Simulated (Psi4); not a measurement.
The Psi4 input:
```
memory 2 GB

molecule {
0 1
Si   -1.49296222    0.17053097    0.31614310
As    0.75371282   -0.07592101   -0.21903957
H    -2.29367511   -0.77990177   -0.46688108
H    -1.93901103    1.52536083   -0.03432123
H    -1.81909019   -0.04494677    1.73089424
H     0.88634284   -1.32044560    0.60966261
H     1.19438155    0.73789324    0.96294779
}

set {
  basis def2-sv(p)
}

energy('b3lyp')
print_variables()
```

What does this run give for the nuclear repulsion energy, dipole moment, total energy, number of basis functions?


| Item | Value |
|---|---|
| nuclear repulsion energy | 167.2740 Eh |
| dipole moment | 0.39 D |
| total energy | -2528.0511 Eh |
| number of basis functions | 60 |
